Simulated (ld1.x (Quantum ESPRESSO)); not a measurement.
## neptunium PAW: all-electron and pseudo phase curves

| Quantity | Value |
| --- | --- |
| Element | neptunium |
| Generator | ld1.x (Quantum ESPRESSO) 7.5 |
| Type | PAW |
| Functional | PBEsol |
| Relativity | fully relativistic |
| Frozen core | [Xe] 4f14 5d10 6s2 |
| Valence charge | 13 |
| Reference configuration | 5f4 6p6 6d0 7s0 7p0 (charge +3) |
| Partial waves | 7s (bound, empty): rcut 2.10, rcutus 2.55 bohr; 7s channel at 1.2 Ry: rcut 2.10, rcutus 2.55 bohr; 6p (bound): rcut 2.30, rcutus 3.15 bohr; 7p (bound, empty): rcut 2.30, rcutus 3.15 bohr; 6d (bound, empty): rcut 2.50, rcutus 3.25 bohr; 6d channel at 0.05 Ry: rcut 2.50, rcutus 3.25 bohr; 5f (bound): rcut 1.30, rcutus 1.40 bohr; 5f channel at -1.4 Ry: rcut 1.30, rcutus 1.40 bohr |
| Local potential | all-electron potential smoothed inside 2.30 bohr (lloc = -2) |
| Core correction | a·sin(br)/r model core inside 0.75 bohr |
| Augmentation charge | BESSEL, radius 0.95 bohr |

Open shells are filled in proportion to 2j + 1 (rel_dist='average').

The phase is arctan(r·u′/u) with u = r·R(r), unwrapped; energies in Ry, scanned from -5 to 5 Ry. A pole is an energy at which the radial function vanishes at the test radius. The pseudo phase is shifted by a multiple of π to meet the all-electron one at the reference energy, and phase errors are pseudo minus all-electron; the curves can meet again beyond the range given. Levels narrower than the energy grid can be missing from the lists of poles.

Question: For each channel, where are the poles, and over which energies does the pseudopotential scatter like the atom?

Answer:

| channel | radius (bohr) | reference energy (Ry) | poles, all-electron | poles, pseudo | unbroken range about the reference energy with phases within 0.05 rad | phase error 1 Ry above the reference energy (rad) |
| --- | --- | --- | --- | --- | --- | --- |
| s | 3.53 | -1.62 | -0.50 | -4.21, -0.50 | above -4.2 | +0.001 |
| p1/2 | 3.53 | -1.28 | -3.95, 0.33 | -3.95, -0.07, 3.15 | below -0.2 | -0.045 |
| p3/2 | 3.53 | -1.14 | -3.18, 0.99 | -3.18, 1.22 | below 2.0 | +0.011 |
| d3/2 | 3.53 | -1.69 | -1.35, 2.74 | -1.35, 3.39 | below 3.3 | +0.002 |
| d5/2 | 3.53 | -1.62 | -1.24, 2.92 | -1.24, 3.52 | below 3.6 | +0.001 |
| f5/2 | 3.53 | -2.02 | -1.99, 1.09 | -1.99, 1.09 | below 2.9 | -0.000 |
| f7/2 | 3.53 | -1.94 | -1.91, 1.13 | -1.91, 1.14 | below 2.9 | +0.000 |

The ghost test of this file was not conclusive.

Phases in the f7/2 channel:

```json
{"E (Ry)": "-5.00", "all-electron": "1.429", "pseudo": "1.429"}
{"E (Ry)": "-4.74", "all-electron": "1.425", "pseudo": "1.425"}
{"E (Ry)": "-4.48", "all-electron": "1.419", "pseudo": "1.419"}
{"E (Ry)": "-4.22", "all-electron": "1.413", "pseudo": "1.413"}
{"E (Ry)": "-3.96", "all-electron": "1.406", "pseudo": "1.406"}
{"E (Ry)": "-3.70", "all-electron": "1.398", "pseudo": "1.398"}
{"E (Ry)": "-3.44", "all-electron": "1.389", "pseudo": "1.389"}
{"E (Ry)": "-3.18", "all-electron": "1.378", "pseudo": "1.378"}
{"E (Ry)": "-2.92", "all-electron": "1.364", "pseudo": "1.364"}
{"E (Ry)": "-2.66", "all-electron": "1.346", "pseudo": "1.346"}
{"E (Ry)": "-2.40", "all-electron": "1.317", "pseudo": "1.317"}
{"E (Ry)": "-2.14", "all-electron": "1.245", "pseudo": "1.245"}
{"E (Ry)": "-1.88", "all-electron": "-1.667", "pseudo": "-1.667"}
{"E (Ry)": "-1.62", "all-electron": "-1.823", "pseudo": "-1.823"}
{"E (Ry)": "-1.36", "all-electron": "-1.889", "pseudo": "-1.889"}
{"E (Ry)": "-1.10", "all-electron": "-1.971", "pseudo": "-1.971"}
{"E (Ry)": "-0.84", "all-electron": "-2.110", "pseudo": "-2.110"}
{"E (Ry)": "-0.58", "all-electron": "-2.416", "pseudo": "-2.415"}
{"E (Ry)": "-0.32", "all-electron": "-3.199", "pseudo": "-3.198"}
{"E (Ry)": "-0.06", "all-electron": "-4.048", "pseudo": "-4.047"}
{"E (Ry)": "0.20", "all-electron": "-4.391", "pseudo": "-4.390"}
{"E (Ry)": "0.46", "all-electron": "-4.542", "pseudo": "-4.541"}
{"E (Ry)": "0.72", "all-electron": "-4.627", "pseudo": "-4.626"}
{"E (Ry)": "0.98", "all-electron": "-4.685", "pseudo": "-4.684"}
{"E (Ry)": "1.24", "all-electron": "-4.730", "pseudo": "-4.729"}
{"E (Ry)": "1.50", "all-electron": "-4.770", "pseudo": "-4.768"}
{"E (Ry)": "1.76", "all-electron": "-4.809", "pseudo": "-4.807"}
{"E (Ry)": "2.02", "all-electron": "-4.854", "pseudo": "-4.850"}
{"E (Ry)": "2.28", "all-electron": "-4.912", "pseudo": "-4.905"}
{"E (Ry)": "2.54", "all-electron": "-5.000", "pseudo": "-4.987"}
{"E (Ry)": "2.80", "all-electron": "-5.169", "pseudo": "-5.136"}
{"E (Ry)": "3.06", "all-electron": "-5.620", "pseudo": "-5.501"}
{"E (Ry)": "3.32", "all-electron": "-6.725", "pseudo": "-6.498"}
{"E (Ry)": "3.58", "all-electron": "-7.348", "pseudo": "-7.260"}
{"E (Ry)": "3.84", "all-electron": "-7.559", "pseudo": "-7.518"}
{"E (Ry)": "4.10", "all-electron": "-7.658", "pseudo": "-7.633"}
{"E (Ry)": "4.36", "all-electron": "-7.716", "pseudo": "-7.698"}
{"E (Ry)": "4.62", "all-electron": "-7.755", "pseudo": "-7.741"}
{"E (Ry)": "4.88", "all-electron": "-7.784", "pseudo": "-7.771"}
```

Timing: the run behind this took 3.3 s of wall time on one thread (processor not recorded).
